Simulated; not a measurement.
A set of 12 reactions (redistribution), with CCSD(T)/CBS values in kJ/mol:

```csv
reaction,ΔE
`C[CH2][Cd][Cl]` + `[OH][Ga]([F])[SH]` → `[SH][Cd][Cl]` + `C[CH2][Ga]([OH])[F]`,-17.6
`CN[CH2][SnH3]` + H₂Te → `[SnH4]` + `CNC[TeH]`,9.1
`Cl[SiH2]O[SiH2]Cl` + `CO[SiH](F)C#N` → `N#C[SiH2]Cl` + `CO[SiH](F)O[SiH2]Cl`,-7.0
`Cl[SiH2]Cl` + `[SiH3][SiH2][SiH2][GeH3]` → `Cl[SiH2][SiH2][GeH3]` + `[SiH3][SiH2]Cl`,16.0
`Cl[BH][ZnH]` + `C#C[SiH2]C#N` → `C#C[BH][ZnH]` + `N#C[SiH2]Cl`,-16.7
`C[S][Zn][NH2]` + `C[SiH2]CF` → `C[S][ZnH]` + `C[SiH2]C(N)F`,53.7
`[GaH2][CH2][GeH3]` + `C=CS[SiH2]C` → `C[SiH2][S][GaH2]` + `C=C[CH2][GeH3]`,-119.7
`[CH3][AlH][SiH2]Cl` + `[SiH3]N[CH2][GeH3]` → `[SiH3][NH][AlH][SiH2]Cl` + `C[CH2][GeH3]`,-152.5
`[CH3][AlH][I]` + `C#COC[SiH3]` → `C#CO[CH2][AlH][CH3]` + `[SiH3]I`,43.0
`[NH2][Ga]([SH])[SH]` + `O[SiH2][SiH2][SiH2]F` → `[NH2][Ga]([SH])[SiH2]F` + `O[SiH2][SiH2]S`,18.9
`[GaH2][CH2][GeH3]` + `NB(F)S` → `[NH2][GaH2]` + `FB(S)[CH2][GeH3]`,30.2
`BB(C)[SiH2]F` + `O[SiH](Cl)CCl` → `O[SiH](Cl)[SiH2]F` + `BB(C)CCl`,2.9
```

Calculated with an electronic-structure code (gas phase, PBE0-D4/def2-TZVP geometries, no zero-point term in ΔE). CBS: MP2 limit from def2 TZ/QZ plus the TZ coupled-cluster correction, frozen cores. This one scheme is used for every species. DFT in def2-TZVPP. B3LYP here is the variant with VWN-RPA as its local correlation; programs differ in this. def2 core potentials past Kr. For Cd, Ga, Ge, I, Sn, Te outer-core shells are correlated without core-valence functions, which leaves a few kJ/mol of doubt a bond. Scalar relativity is left out up to krypton. Each species was taken in one conformer, which may not be the lowest.

Question: Give the mean, mean absolute and largest difference (level minus CCSD(T)/CBS, kJ/mol) for: PBE-D4, PBE0-D4, B3LYP-D4, ωB97X-V, B2PLYP, r2SCAN, B3LYP, HF/def2-TZVPP, MP2/def2-TZVPP, SCS-MP2/def2-TZVPP, CCSD/def2-TZVPP, HF/def2-QZVPP, HF/CBS(def2), MP2/CBS(def2). (Estimate.)

Answer: Computed: 
```tsv
level	mean	mean absolute	largest
PBE-D4	-1.2	6.0	-16.0
PBE0-D4	-1.2	4.6	-14.8
B3LYP-D4	-1.0	4.4	-12.7
ωB97X-V	-0.8	2.8	-12.8
B2PLYP	0.7	3.1	10.1
r2SCAN	-1.2	4.4	-10.9
B3LYP	0.4	5.1	10.8
HF/def2-TZVPP	-0.2	7.8	24.7
MP2/def2-TZVPP	1.9	2.9	17.6
SCS-MP2/def2-TZVPP	1.7	2.8	15.0
CCSD/def2-TZVPP	1.5	2.6	9.5
HF/def2-QZVPP	-0.4	7.5	23.7
HF/CBS(def2)	-0.4	7.4	23.5
MP2/CBS(def2)	0.7	1.9	6.8
```

The largest T1 diagnostic in the set is 0.016, for `C#C[BH][ZnH]` (customary mark 0.02).

CCSD(T)/CBS is a level of theory with its own doubt, and the functionals carry their triple-zeta basis error, so these figures describe this set and don't rank the functionals.

Wall-clock times of runs on species here (3 to 14 atoms): PBE-D4/def2-TZVPP single point (46 runs), 0.3 to 7 s each on 2 to 8 threads, plus one NVIDIA H100 GPU for one of the runs; wB97X-V/def2-TZVPP single point (46 runs), 0.75 to 22 s each on 2 to 8 threads, plus one NVIDIA H100 GPU for one of the runs; MP2/def2-QZVPP single point (36 runs), 4.7 to 59 s each on 2 to 8 threads, plus one NVIDIA H100 GPU for 2 of the runs; CCSD(T)/def2-TZVPP single point (42 runs), 0.75 s to 17 min each on 2 to 8 threads, plus one NVIDIA H100 GPU for 4 of the runs. They ran on various AMD EPYC, Arm Neoverse and Intel Xeon processors (where recorded). Some hosts and some GPUs were shared, and the program was a development build.
